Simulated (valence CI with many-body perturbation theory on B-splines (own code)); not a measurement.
Values are calculated unless marked as measured or tabulated.
Ladder of approximations for Pa⁷⁵⁺

Level of theory: relativistic CI+MBPT: six valence electrons over a frozen Dirac-Fock core [Ne], radial functions for each j: 9 s, 9 p, 8 d, 6 f, 3 g, 1 h, with the one-electron correlation potential Σ1 (screened to all orders), the two-electron term Σ2, the three-electron term Σ3, Breit, model QED; selected single and double excitations, second order for the rest, scaled by the run's own slope (own B-spline code, finite nucleus).

No measured spectrum was set against this ion. As an estimate, large intervals hold to a few tenths of a per cent, small ones and those within an open d or f shell to about a per cent. Among the levels kept, up to 1200 cm⁻¹ of a level comes from second order outside the variational space, and about a tenth of that is noise between levels of different J, which matters for small intervals.

Each rung adds one term. CI alone is the Dirac-Coulomb CI over the frozen core; QED comes last and gives the full result, which names the levels. Energies are above (3s^2 3p1/2^2 3p3/2^2) J=2 on the same rung, in eV.

Levels are named by their leading jj configuration (3d3/2^4 stands for four electrons in 3d with j = 3/2), which in mixed levels can hold well under half, so a name can repeat and another be missing.

```tsv
Level	CI alone	+ Σ1	+ Σ2	+ Σ3	+ Breit	Full
(3s^2 3p1/2^2 3p3/2^2) J=0	25.0	25.0	25.0	24.9	26.0	26.0
(3s^2 3p1/2^2 3p3/2 3d3/2) J=2	311.6	311.3	310.8	310.5	309.9	307.5
(3s^2 3p1/2^2 3p3/2 3d3/2) J=3	324.4	324.1	323.7	323.3	321.7	319.3
(3s^2 3p1/2^2 3p3/2 3d3/2) J=1	323.3	322.9	322.5	322.1	321.7	319.4
(3s^2 3p1/2^2 3p3/2 3d3/2) J=0	322.2	321.9	321.5	321.2	322.0	319.7
(3s^2 3p1/2^2 3p3/2 3d5/2) J=4	530.0	530.0	529.6	529.3	523.0	521.2
(3s^2 3p1/2^2 3p3/2 3d5/2) J=2	540.7	540.7	540.1	539.7	534.3	532.5
(3s^2 3p1/2^2 3p3/2 3d5/2) J=3	564.3	564.2	563.5	562.9	557.0	555.2
(3s^2 3p1/2^2 3p3/2 3d5/2) J=1	578.2	578.2	577.6	576.9	572.6	570.7
(3s^2 3p1/2^2 3d3/2^2) J=2	636.6	636.0	635.1	634.5	633.2	628.6
(3s^2 3p1/2^2 3d3/2^2) J=0	668.0	667.4	666.7	665.9	666.6	662.0
(3s^2 3p1/2^2 3d3/2 3d5/2) J=3	862.1	861.7	860.8	860.0	853.6	849.5
(3s^2 3p1/2^2 3d3/2 3d5/2) J=2	876.0	875.7	874.7	873.8	867.9	863.7
(3s^2 3p1/2^2 3d3/2 3d5/2) J=4	883.5	883.1	882.1	881.3	873.2	869.1
(3s^2 3p1/2^2 3d3/2 3d5/2) J=1	881.7	881.4	880.4	879.5	875.4	871.2
(3s^2 3p1/2 3p3/2^3) J=1	975.5	975.9	976.2	976.2	965.9	966.5
(3s^2 3p1/2 3p3/2^3) J=2	988.1	988.5	988.8	988.7	977.5	978.0
(3s^2 3p1/2^2 3d5/2^2) J=4	1099.0	1098.9	1097.7	1096.8	1085.0	1081.4
(3s^2 3p1/2^2 3d5/2^2) J=2	1110.2	1110.1	1109.0	1108.1	1097.9	1094.3
```

Task: How does the ionisation energy move along the ladder, and which term matters most?

Result: CI alone 9804.0, + Σ1 9805.0, + Σ2 9805.4, + Σ3 9804.4, + Breit 9794.2, + QED 9792.4 eV. The largest step is Breit, -10.2 eV. NIST lists 9790 ± 100 eV (theoretical).

The run behind this took 6.9 min on one thread of Intel Xeon at 2.3 GHz. The host was shared with other jobs, which can slow a run.
